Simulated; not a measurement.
Start from `[SiH3][GaH][SH]` and change one atom or group to get `[CH3][Ga]([SiH3])[SH]`.

PBE0-D4/def2-TZVP geometries, multiplicity 1. Each molecule was computed in one conformer, which needn't be the lowest.

Scalar relativity is left out up to krypton.

| property | `[SiH3][GaH][SH]` |
| --- | --- |
| LUMO energy (ωB97M-V/def2-TZVPP) / eV | -0.11 |
| HOMO–LUMO gap (PBE/def2-TZVPP) / eV | 4.00 |
| HOMO energy (PBE0/def2-TZVPP) / eV | -7.73 |
| HOMO energy (PBE/def2-TZVPP) / eV | -6.59 |
| LUMO energy (PBE0/def2-TZVPP) / eV | -1.84 |
| size of the dipole moment (B3LYP/def2-TZVPP) / D | 1.18 |

Problem. What does the change do to each property? (Estimate.)

Solution. Computed: 
```json
{"property": "LUMO energy (ωB97M-V/def2-TZVPP) / eV", "`[CH3][Ga]([SiH3])[SH]`": "0.25", "shift": "0.36"}
{"property": "HOMO–LUMO gap (PBE/def2-TZVPP) / eV", "`[CH3][Ga]([SiH3])[SH]`": "4.17", "shift": "0.17"}
{"property": "HOMO energy (PBE0/def2-TZVPP) / eV", "`[CH3][Ga]([SiH3])[SH]`": "-7.54", "shift": "0.19"}
{"property": "HOMO energy (PBE/def2-TZVPP) / eV", "`[CH3][Ga]([SiH3])[SH]`": "-6.38", "shift": "0.21"}
{"property": "LUMO energy (PBE0/def2-TZVPP) / eV", "`[CH3][Ga]([SiH3])[SH]`": "-1.47", "shift": "0.37"}
{"property": "size of the dipole moment (B3LYP/def2-TZVPP) / D", "`[CH3][Ga]([SiH3])[SH]`": "1.85", "shift": "0.67"}
```

With PBE0 the HOMO rises by 0.19 eV and the LUMO rises by 0.37 eV, so the gap widens by about 0.18 eV. PBE moves the HOMO by 0.21 eV and ωB97M-V by 0.14 eV. Dipoles are sizes alone; their direction can turn.

B3LYP here is the variant with VWN-RPA as its local correlation; programs differ in this.

Positive LUMOs are unbound, so they and the gaps depend on the basis.

Wall-clock times of runs on species here (8 to 11 atoms): PBE0-D4/def2-TZVPP single point (2 runs), 3.3 to 4 s each on 2 to 4 threads; B97M-V/def2-TZVPP single point, 9.5 s on 2 threads; wB97M-V/def2-TZVPP single point (2 runs), 12 to 14 s each on 2 to 4 threads; PBE0-D4/def2-TZVP relaxation (2 runs), 46 to 70 s each on 2 to 4 threads; PBE0-D4/def2-TZVP vibrational analysis, 2.4 min on 2 threads. They ran on Arm Neoverse V2 or Intel Xeon Platinum 8259CL. The hosts were shared with other jobs. The program was a development build.
